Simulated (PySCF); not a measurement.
# Correlation energy of Rn⁺ (radon, charge +1)

[Xe] 4f14 5d10 6s2 6p5, 2P determinant. Calculation: PySCF 2.14, in aug-cc-pwCVDZ-PP with ECP60MDF; scalar relativity through the core potential. Frozen: 5s2 5p6 5d10; 7 electrons correlated.

```
  level  correlation energy (mhartree)
   CCSD                         -89.62
    (T)                          -1.22
CCSD(T)                         -90.84
```

Diagnostics: T1 = 0.0055, D1 = 0.0148, largest double amplitude 0.033.

Spin-orbit coupling, absent here, splits the open shell strongly.

Cost of the coupled-cluster step: about 1 core-seconds, for 7 correlated electrons.
